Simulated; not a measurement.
The lawrencium ion Lr2+, 101 electrons, occupied as [Rn] 5f14 7s1 (the NIST ground configuration).

All-electron calculation, scalar-relativistic Kohn-Sham, MS2 meta-GGA, spin-polarised, spherical densities, finite nucleus; open shells are filled with parallel spins first (spin-orbit coupling, left out, can overturn this in heavy ions); meta-GGA in the generalised Kohn-Sham scheme; Fermi nuclear charge, rms radius 5.95 fm (estimated from 0.836 A^(1/3) + 0.57 fm). Program: a radial shooting solver on a logarithmic mesh with Libxc functionals.

Energy parts (hartree):
| part | energy |
|---|---|
| total | -37490.8352 |
| kinetic | 46608.9351 |
| electron-nucleus | -97175.8857 |
| Hartree | 13655.2546 |
| exchange-correlation | -579.1392 |

Orbitals (lengths in bohr, moments of r in powers of bohr; r(max) is where P^2 peaks):
orbital,occ.,eigenvalue (hartree),r(max)
1s up,1,-5653.785,0.006487
1s down,1,-5653.784,0.006487
2s up,1,-1107.310,0.04013
2s down,1,-1107.310,0.04013
2p up,3,-876.8315,0.03566
2p down,3,-876.8312,0.03566
3s up,1,-289.9202,0.1147
3s down,1,-289.9201,0.1147
3p up,3,-227.4506,0.1205
3p down,3,-227.4505,0.1205
3d up,5,-182.5351,0.09925
3d down,5,-182.5350,0.09925
4s up,1,-79.10140,0.2543
4s down,1,-79.10156,0.2543
4p up,3,-58.78459,0.2775
4p down,3,-58.78465,0.2775
4d up,5,-41.61742,0.2800
4d down,5,-41.61728,0.2800
4f up,7,-24.63127,0.2386
4f down,7,-24.63098,0.2386
5s up,1,-18.92977,0.5143
5s down,1,-18.93058,0.5144
5p up,3,-12.39227,0.5788
5p down,3,-12.39325,0.5789
5d up,5,-6.43723,0.6426
5d down,5,-6.43748,0.6426
5f up,7,-1.03976,0.7628
5f down,7,-1.03758,0.7626
6s up,1,-3.19681,1.073
6s down,1,-3.19388,1.073
6p up,3,-1.70357,1.316
6p down,3,-1.69485,1.314
6d up,0,-0.58236,1.934
6d down,0,-0.55271,1.899
7s up,1,-0.68487,2.668
7s down,0,-0.63967,2.646
7p up,0,-0.43078,3.534

The highest occupied level is 7s up at -18.636 eV. The electron density at the nucleus is 1.781e+07 e/bohr^3 (large components only). For comparison, the ionisation energy in NIST's Atomic Spectra Database is 21.80 eV (theoretical). In exact Kohn-Sham theory the highest level is minus the ionisation energy, but local and semilocal functionals leave it too shallow, through self-interaction and a potential that decays too fast; potentials with the right tail come closer. Summed over all electrons, <r^2> = 56.83 bohr^2, which gives a Langevin (diamagnetic) susceptibility term of -45 x 10^-6 cm^3/mol. The spin density at the nucleus is 593.2 e/bohr^3 (1s 2.0, 2s 1.1, 3s 0.8, 4s 0.4, 5s 3.2, 6s -7.6, 7s 593.3).

The calculation behind this took 0.32 s of wall time on one thread (processor not recorded).
